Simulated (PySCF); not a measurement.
## Rn (radon, neutral) across methods

[Xe] 4f14 5d10 6s2 6p5 7s1, high-spin 3P determinant (an excited configuration). Calculation: PySCF 2.14, in aug-cc-pVQZ-PP with ECP60MDF; a scalar-relativistic core potential.

| method | E (hartree) | mean ε 6p α (eV) | mean ε 6p β (eV) | mean ε 7s α (eV) | Σ⟨r²⟩ (bohr²) | ⟨S²⟩ |
| --- | --- | --- | --- | --- | --- | --- |
| r2SCAN | -288.5315 | -11.646 | -10.783 | -2.273 | 91.70 | 2.005 |
| r2SCAN0 | -288.4839 | -12.815 | -11.904 | -2.688 | 91.59 | 2.005 |
| PBE0 | -288.4241 | -12.467 | -11.613 | -2.631 | 91.17 | 2.003 |
| PBE | -288.4338 | -11.122 | -10.342 | -2.209 | 90.85 | 2.002 |
| LDA | -288.0843 | -11.253 | -10.526 | -2.357 | 90.46 | 2.001 |
| UHF | -287.27543 | -15.572 | -14.451 | -3.499 | 93.75 | 2.009 |
| PBEsol | -288.1797 | -11.155 | -10.377 | -2.251 | 90.67 | 2.002 |
| MN15 | -287.8275 | -13.021 | -12.123 | -3.024 | 89.64 | 2.003 |

**Question.** Estimate the same row for M06-L.

**Answer.** E (hartree) = -288.5231; mean ε 6p α (eV) = -10.993; mean ε 6p β (eV) = -10.329; mean ε 7s α (eV) = -2.136; Σ⟨r²⟩ (bohr²) = 92.19; ⟨S²⟩ = 2.003.

Energies and moments cover only the electrons outside the core potential. Spin-orbit coupling, absent here, splits the open shell strongly. The outer electron is Rydberg-like, and this basis confines it to a smaller radius and binds it less than a complete one would.
